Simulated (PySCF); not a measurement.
Isomers of C7H12O, one GFN2-xTB conformer each. Single-point energies are computed at PBE0/pcSseg-1 (PySCF, gas phase, no added dispersion term), electronic only.

| SMILES | GFN2-xTB relative energy (kcal/mol) |
| --- | --- |
| O=CC1CCCCC1 | 0.0 |
| C=C/C=C/[C@@H](C)CO | 37.3 |
| C[C@@H](C=O)C1CCC1 | 18.8 |
| CC(C)O[C@H]1[C@@H]2C[C@@H]21 | 49.2 |
| CO[C@]12CC[C@H](C1)C2 | 9.9 |

Conformers: `[O:1]=[CH:2][CH:3]1[CH2:4][CH2:5][CH2:6][CH2:7][CH2:8]1` with O1–C2–C3–C4 -16°, C2–C3–C4–C5 -70°, C3–C4–C5–C6 -56°, C4–C5–C6–C7 58°, C5–C6–C7–C8 -59°; `[CH2:1]=[CH:2]/[CH:3]=[CH:4]/[C@@H:5]([CH3:6])[CH2:7][OH:8]` with C1–C2–C3–C4 178°, C3–C4–C5–C6 129°, C4–C5–C7–O8 64°, C5–C7–O8–H -53°; `[CH3:1][C@@H:2]([CH:3]=[O:4])[CH:5]1[CH2:6][CH2:7][CH2:8]1` with C1–C2–C3–O4 -130°, C1–C2–C5–C6 70°, C2–C5–C6–C7 130°, C5–C6–C7–C8 -11°, C6–C7–C8–C5 11°, C2–C5–C8–C7 -130°; `[CH3:1][CH:2]([CH3:3])[O:4][C@H:5]1[C@@H:6]2[CH2:7][C@H:8]12` with C1–C2–O4–C5 155°, C2–O4–C5–C6 -162°; `[CH3:1][O:2][C@:3]12[CH2:4][CH2:5][C@H:6]([CH2:7]1)[CH2:8]2` with C1–O2–C3–C4 -67°.

Problem. What does PBE0/pcSseg-1 give for the same structures?

Solution. 
```tsv
SMILES	PBE0/pcSseg-1 E (Eh)	PBE0/pcSseg-1 (kcal/mol)	GFN2-xTB (kcal/mol)	point group
O=CC1CCCCC1	-348.74109	0.0	0.0	C1
C[C@@H](C=O)C1CCC1	-348.70210	24.5	18.8	C1
CO[C@]12CC[C@H](C1)C2	-348.69181	30.9	9.9	C1
C=C/C=C/[C@@H](C)CO	-348.69066	31.6	37.3	C1
CC(C)O[C@H]1[C@@H]2C[C@@H]21	-348.64900	57.8	49.2	C1
```

Both levels put the same isomer lowest; measured from each level's own lowest isomer, the values differ by up to 21.0 kcal/mol (CO[C@]12CC[C@H](C1)C2: 9.9 against 30.9). As drawn, the lowest has a C=O bond, which the highest lacks; the highest has a three-membered ring, which the lowest lacks. Neighbours under 2.5 kcal/mol apart (CO[C@]12CC[C@H](C1)C2 and C=C/C=C/[C@@H](C)CO) can change places with a better method, another conformer or zero-point energy.

Problem. Which frontier levels, dipoles and rotational constants go with these structures?

Solution. 
```tsv
SMILES	HOMO (eV, PBE0/pcSseg-1)	LUMO (eV)	dipole (D)	A, B, C (MHz)
O=CC1CCCCC1	-7.31	-0.65	2.65	3018, 1813, 1532
C[C@@H](C=O)C1CCC1	-7.17	-0.56	2.92	3229, 1471, 1092
CO[C@]12CC[C@H](C1)C2	-7.06	1.48	1.26	4065, 1723, 1592
C=C/C=C/[C@@H](C)CO	-6.77	-0.88	1.68	3347, 1003, 820.9
CC(C)O[C@H]1[C@@H]2C[C@@H]21	-7.04	1.58	0.98	5284, 1084, 1004
```

Timing: 5 timed runs behind this (PBE0/pcSseg-1 NMR shielding; inputs of 20 atoms) needed 25 to 84 s of wall time each (median 30 s), on one thread of Arm Neoverse N1 or Intel Xeon at 2.7 GHz (where recorded). Some hosts were shared, so the times are rough.
